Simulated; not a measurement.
Species: neutral thorium. Configuration: [Rn] 5f0.5 6d2 7s1.5 (fractional occupations, a model configuration). All-electron calculation, Dirac Kohn-Sham, PBE, spin-unpolarised, spherical densities, finite nucleus; open shells fill j = l - 1/2 first; Fermi nuclear charge, rms radius 5.7848 fm. Program: a radial shooting solver on a logarithmic mesh with Libxc functionals.

Spin-orbit splittings of the eigenvalues, e(l+1/2) - e(l-1/2), with zeta = 2 splitting/(2l+1) and mean radii in bohr:

| shell | occ. | splitting (eV) | zeta (eV) | <r> j=l-1/2 | <r> j=l+1/2 |
|---|---|---|---|---|---|
| 2p | 6 | 3433 | 2288 | 0.04746 | 0.05741 |
| 3p | 6 | 786.1 | 524.1 | 0.1430 | 0.1610 |
| 3d | 10 | 161.4 | 64.54 | 0.1390 | 0.1443 |
| 4p | 6 | 202.6 | 135.1 | 0.3303 | 0.3663 |
| 4d | 10 | 37.48 | 14.99 | 0.3643 | 0.3752 |
| 4f | 14 | 9.554 | 2.730 | 0.3677 | 0.3732 |
| 5p | 6 | 46.34 | 30.89 | 0.7291 | 0.8083 |
| 5d | 10 | 6.803 | 2.721 | 0.9153 | 0.9440 |
| 5f | 0.5 | 0.5956 | 0.1702 | 1.692 | 1.769 |
| 6p | 6 | 7.557 | 5.038 | 1.739 | 1.975 |
| 6d | 2 | 0.4421 | 0.1768 | 3.266 | 3.480 |

Time and hardware: the run behind this took 0.27 s (wall time) on one thread (processor not recorded).
